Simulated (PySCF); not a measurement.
One of the candidates below gave these computed data.

All candidates are C6H14O2.

| technique | computed result |
| --- | --- |
| Polarisability | 83.9 au [PBE0/def2-SVPD] |
| UV, strongest line | among the 10 lowest singlet transitions: S5 at 7.80 eV (159 nm, f = 0.035) [TDDFT PBE0/def2-SVPD] |
| Valence photoelectron | vertical ionisation energy: 9.47 eV [ΔSCF PBE0/def2-SVPD] |
| Dipole | 2.27 D [PBE0/def2-SVPD] |
| 13C NMR | chemical shifts (computed TMS as zero) by class: 71.7 (1 C), 68.2 (1 C), 34.7 (1 C), 34.4 (1 C), 32.2 (1 C), 15.3 (1 C) ppm [GIAO PBE0/pcSseg-1] |
| NMR, other nuclei | isotropic shieldings of nuclei other than C and H, by class: 288 (1 O), 320 (1 O) ppm [GIAO PBE0/pcSseg-1] |
| Rotational structure | rotational constants A, B, C: 3.605, 1.029, 0.961 GHz [PBE0-D3(BJ)/def2-SVP] |

The electronic properties come from PySCF, for the isolated species, density fitting. Levels stand in brackets. Isolated species at its PBE0-D3(BJ)/def2-SVP geometry (one conformer only). NMR values are class means; diastereotopic atoms form classes of their own.

Task: Which candidate is it?
A. `C[C@H](O)CC(C)(C)O` (hexylene glycol)
B. `C[C@H](CO)CCCO` (2-methylpentane-1,5-diol)
C. `COC(OC)C(C)C` (isobutylaldehyde dimethyl acetal)

Result: B. It is `C[C@H](CO)CCCO`. Numbering: `[CH3:1][C@H:2]([CH2:3][OH:4])[CH2:5][CH2:6][CH2:7][OH:8]`. Its formula, C6H14O2, gives 0 degrees of unsaturation, so no ring and no π bond. 6 carbons fall into 6 classes; from least to most shielded: carbinol carbon (C–OH) [C3] (71.7 ppm), carbinol carbon (C–OH) [C7] (68.2 ppm), sp3 CH carbon [C2] (34.7 ppm), chain CH2 carbon [C5] (34.4 ppm), chain CH2 carbon [C6] (32.2 ppm), methyl carbon [C1] (15.3 ppm). The other shieldings belong to: 288 ppm, alcohol oxygen [O8]; 320 ppm, alcohol oxygen [O4]. The first electron is taken from the HOMO, whose largest Löwdin shares are 0.34 on an alcohol oxygen, 0.18 on an alcohol oxygen, 0.11 on the sp3 CH carbon and 0.10 on a carbinol carbon (C–OH). The optimised geometry has point group C1 and is an asymmetric top.

The others, at the same levels:
- `C[C@H](O)CC(C)(C)O` fails: its computed 13C shifts are 72.0 (1 C), 65.1 (1 C), 49.8 (1 C), 35.0 (1 C), 29.4 (1 C), 25.8 (1 C) ppm, rotational constant A is 3.292 GHz (against 3.605 GHz) and smallest rotational constant is 1.174 GHz (against 0.961 GHz).
- `COC(OC)C(C)C` fails: it has 4 carbon classes against 6; its computed 13C shifts are 110.4 (1 C), 54.8 (2 C), 30.0 (1 C), 16.8 (2 C) ppm, rotational constant A is 2.207 GHz (against 3.605 GHz) and smallest rotational constant is 1.234 GHz (against 0.961 GHz).

Each candidate is one conformer, not necessarily the lowest. The conformers computed, where there is a choice (atom-mapped SMILES and torsion angles):
- `[CH3:1][C@H:2]([OH:3])[CH2:4][C:5]([CH3:6])([CH3:7])[OH:8]`: C1–C2–C4–C5 -174°, C2–C4–C5–C6 -175°, H–O3–C2–C1 -162°, H–O8–C5–C4 174°
- `[CH3:1][O:2][CH:3]([O:4][CH3:5])[CH:6]([CH3:7])[CH3:8]`: C1–O2–C3–O4 -63°, O2–C3–O4–C5 157°, O2–C3–C6–C7 62°

The conformers of `C[C@H](CO)CCCO` aren't listed.

Wall-clock times with 22 atoms in the input: PBE0/pcSseg-1 NMR shielding (3 runs), 36 to 74 s each; PBE0-D3(BJ)/def2-SVP geometry optimisation (3 runs), 2.3 to 3.1 min each; TDDFT PBE0/def2-SVPD, 7.8 min. They ran on one thread of Arm Neoverse N1 (where recorded). Each time covers all that its run computed. Some hosts were shared with other jobs.
